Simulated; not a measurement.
`B/C=N\BF` + H₂O → `O/C=N/BF` + BH₃ at 500 K and 1 bar (formal hydrolysis of a C–B bond).

Program: an electronic-structure code. Geometries: PBE0-D4/def2-TZVP. ΔE: electronic, gas phase. CBS: MP2 limit from def2 TZ/QZ plus the TZ coupled-cluster correction, frozen cores. This one scheme is used for every species. Double bonds are as drawn, so ΔE can hold a change between cis and trans. Each species was taken in one conformer, which may not be the lowest. Close contacts that the SMILES don't draw, and that count in the energies: N···B 1.97 Å in `B/C=N\BF`.

```csv
species,CCSD(T)/CBS energy (Eh),H − E (kJ/mol),S (J/(mol·K))
`B/C=N\BF`,-244.56637,190.4,374.5
H₂O,-76.37941,73.2,206.3
`O/C=N/BF`,-294.38973,173.3,360.1
BH₃,-26.55200,86.8,208.8
```

H − E and S are ideal-gas, rigid-rotor, harmonic terms from PBE0-D4/def2-TZVP, for one conformer and one mirror image of each species. 1 Eh = 2625.50 kJ/mol, R = 8.31446 J/(mol·K).

Question: By hand: ΔE, ΔH, ΔS and ΔG.

Answer: ΔE = (-294.38973) + (-26.55200) − (-244.56637) − (-76.37941) = 0.00405 Eh = 10.6 kJ/mol. Δ(H − E) = 173.3 + 86.8 − 190.4 − 73.2 = -3.5, so ΔH = 7.1 kJ/mol. ΔS = 360.1 + 208.8 − 374.5 − 206.3 = -11.9 J/(mol·K). ΔG = 7.1 − 500 × (-11.9)/1000 = 13.1 kJ/mol.

Question: By hand: the equilibrium constant, and the temperature at which ΔG would vanish if ΔH and ΔS stayed fixed.

Answer: log₁₀ K = −ΔG/(RT ln 10) = -1.4. ΔH and −TΔS have one sign here, so there is no such temperature.

TΔS isn't small against ΔH here. A doubt of 5 kJ/mol in ΔE shifts log₁₀ K by 0.5 here. Other conformers and mirror images would add mixing entropy, several J/(mol·K) or more a flexible species. These are equilibria of isolated gas molecules and say nothing of rates. Largest T1 diagnostic: 0.016 (customary marks: 0.02 for closed shells, 0.045 for open ones).

ΔS is within the doubt of such terms, so its sign, and with it that verdict, could turn.

Wall times of runs on species here (3 to 9 atoms): PBE0-D4/def2-TZVP relaxation (4 runs), 0.8 to 40 s each; PBE0-D4/def2-TZVP vibrational analysis (4 runs), 0.8 s to 2 min each. They ran on 2 threads of AMD EPYC 7B13 or Arm Neoverse V2 (where recorded). Some hosts were shared with other jobs. The program was a development build.
